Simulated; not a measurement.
Reactions of C₃H₆BFO, SMILES `CB(O)C=CF`.

Computed with an electronic-structure code on PBE0-D4/def2-TZVP structures; ΔE is electronic, products minus reactants. CCSD(T)/CBS adds triple-zeta CCSD(T) − MP2 to the extrapolated MP2 energy (def2 sets, frozen cores). This one scheme is used for every species, atoms too. Double bonds are as drawn, so ΔE can hold a change between cis and trans. Functionals use def2-TZVPP. Open shells (•) are unrestricted, without spin–orbit coupling. Spin–orbit coupling would lower the free atoms: a little for B, C, F, O. For Br, Se outer-core shells are correlated without core-valence functions, so the limit isn't a true one: a few kJ/mol of doubt a bond, and 10 to 20 or more in all where bonds break to atoms. Scalar relativity is left out up to krypton. One conformer a species, not always the lowest.

| reaction | PBE-D4 (kJ/mol) | ωB97M-V (kJ/mol) | HF/CBS(def2) (kJ/mol) |
| --- | --- | --- | --- |
| `CB(O)/C=C/F` + NH₃ → `N/C=C\F` + `CBO` | 73 | 79 | 73 |
| `CB(O)/C=C/F` + CH₃NH₂ → `CNB(C)O` + `C=CF` | -78 | -82 | -83 |
| `CB(O)/C=C/F` → B• + 3 C• + F• + 6 H• + O• | 5204 | 5078 | 3758 |
| `CB(O)/C=C/F` + HBr → `CB(O)Br` + `C=CF` | -61 | -63 | -67 |
| `CB(O)/C=C/F` + NH₃ → `CB(N)O` + `C=CF` | -75 | -81 | -89 |
| `CB(O)/C=C/F` + `OCF` → `CB(O)OCF` + `C=CF` | -91 | -101 | -111 |
| `CB(O)/C=C/F` + BH₃ → `BB(C)O` + `C=CF` | 44 | 55 | 58 |
| `CB(O)/C=C/F` + H₂Se → `CB(O)[SeH]` + `C=CF` | -36 | -32 | -31 |
| `CB(O)/C=C/F` + H₂S → `F/C=C\S` + `CBO` | 64 | 72 | 76 |

(1) Give the CCSD(T)/CBS values in the same order. (An estimate is asked.)

Largest T1 diagnostic: 0.014, for B•.

## Answers

(1) The program gave: 82, -82, 5046, -65, -79, -100, 53, -38, 71 kJ/mol.

Wall times of runs on species here (2 to 13 atoms): PBE-D4/def2-TZVPP single point (18 runs), 0.2 to 3.1 s each; B97M-V/def2-TZVPP single point (16 runs), 0.55 to 10 s each; PBE0-D4/def2-TZVP relaxation (18 runs), 0.6 to 57 s each; PBE0-D4/def2-TZVP vibrational analysis (16 runs), 2.9 s to 3.7 min each. They ran on 2 to 4 threads of various AMD EPYC, Arm Neoverse and Intel Xeon processors (where recorded). Some hosts were shared, and the program was a development build.
